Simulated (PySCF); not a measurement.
Compound: C8H5N3.
Geometry (PBE0-D3(BJ)/def2-SVP, Å), atoms numbered from 1 in this order:
```xyz
16
C8H5N3 angstrom
C      2.187   -0.840   -1.030
C      1.346   -0.081   -0.314
C      1.709    0.374    0.998
N      1.963    0.755    2.063
C     -0.027    0.330   -0.794
C     -1.112   -0.277    0.059
C     -1.243   -1.702    0.003
N     -1.320   -2.856   -0.082
C     -1.930    0.427    0.871
C     -1.868    1.845    0.975
N     -1.835    3.002    1.056
H      3.169   -1.120   -0.644
H      1.904   -1.198   -2.023
H     -0.152   -0.003   -1.835
H     -0.125    1.426   -0.770
H     -2.683   -0.082    1.479
```

Computed with PySCF at B3LYP/def2-SVPD, non-relativistic, on one gas-phase PBE0-D3(BJ)/def2-SVP geometry that isn't relaxed in the solvent. The solvent is an IEF-PCM continuum (Bondi radii, 1.10 Å for H, scaled by 1.2). Only the electrostatic response of the medium enters.

Gas phase at B3LYP/def2-SVPD: HOMO -8.52 eV, LUMO -3.43 eV, dipole 3.98 D.

What does the continuum do to the energy, the frontier levels and the dipole at B3LYP/def2-SVPD in chloroform?

| solvent | ε | E(solvent) − E(gas) (kJ/mol) | polarisation term (kJ/mol) | distortion of the solute (kJ/mol) | HOMO (eV) | LUMO (eV) | dipole (D) |
| --- | --- | --- | --- | --- | --- | --- | --- |
| chloroform | 4.711 | -42.71 | -50.62 | 7.91 | -8.21 | -3.17 | 5.12 |

The first energy column is the sum of the next two and covers electrostatics alone.

Which radius a makes the point-dipole formula ΔE = −[(ε − 1)/(2ε + 1)]·μ²/a³ give the value in chloroform, with the gas-phase dipole?

μ = 1.567 au and |ΔE| = 0.01627 Eh give a = 2.00 Å; the farthest nucleus lies 3.67 Å from the centroid of the nuclei, so such a sphere wouldn't even hold the nuclei. The formula assumes a rigid point dipole at the centre of a sphere.

Give the dipole vector in the frame of the coordinates (D, pointing from negative to positive charge), gas and chloroform.

Gas (-0.04, -1.25, -3.78), solvent (-0.11, -1.67, -4.84). Its length changes by +29 % and its direction by less than 1°.

How does the static polarisability (B3LYP/def2-SVPD, frozen core, with the continuum's full static response) change?

```tsv
medium	isotropic (au)	principal values (au)	⟨r²⟩ of the electrons (bohr²)
gas	109.8	83.1, 94.8, 151.4	1731.8
chloroform	138.4	102.9, 113.8, 198.4	1734.7
```

The isotropic value in chloroform is 1.26 times the gas-phase one; no cavity-field correction is applied. ⟨r²⟩ is taken about the centre of nuclear charge.

Time: 43 s; peak memory 1.2 GiB. Hardware: AMD EPYC 7R13, one thread (shared host). This is the whole response run at B3LYP/def2-SVPD in chloroform, SCF included.
